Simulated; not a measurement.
Loss of H2: C2H10GaN → C2H8GaN + H2

Species: C2H10GaN `C[NH+](C)[GaH3-]`, singlet; C2H8GaN `C[N](C)[GaH2]`, singlet; H2 (hydrogen), singlet. This is a balance of energies; it says nothing on the path, which may need atoms to shift.

Shapes, held fixed at every level: PBE0-D4/def2-TZVP. Programs: an electronic-structure code. The zero-point and thermal change to 298 K, harmonic and unscaled (PBE0-D4/def2-TZVP), is -20.7 kJ/mol.

```csv
level,kind,ΔH(298 K) (kJ/mol),less CCSD(T)/def2-TZVPP
wB97M-V/def2-TZVPP,range-separated hybrid,+63.8,+2.2
wB97X-V/def2-TZVPP,range-separated hybrid,+65.1,+3.5
B2PLYP/def2-TZVPP,double hybrid,+50.3,-11.3
MP2/def2-TZVPP,perturbation theory,+54.5,-7.1
CCSD(T)/def2-SVP,coupled cluster or CI,+64.5,+2.9
CCSD/def2-SVP,coupled cluster or CI,+67.1,+5.5
CCSD/def2-TZVPP,coupled cluster or CI,+64.6,+3.0
CCSD(T)/def2-TZVPP,coupled cluster or CI,+61.6,0.0
```

The highest level, CCSD(T)/def2-TZVPP, gives ΔH(298 K) = +61.6 kJ/mol; the levels span +50.3 to +67.1. The column of differences is taken from that level and isn't an error. No measured value is set beside it here. Relativity is left out for Ga. Outer-core shells of Ga are correlated, in sets that cover them unevenly.

Time and hardware: 18 timed runs behind this (inputs of 2 to 14 atoms) took 0.1 s to 5.8 min of wall time each (median 9.5 s), on 2 to 4 threads of Arm Neoverse V1 (where recorded). Some hosts were shared with other jobs. The program was a development build.
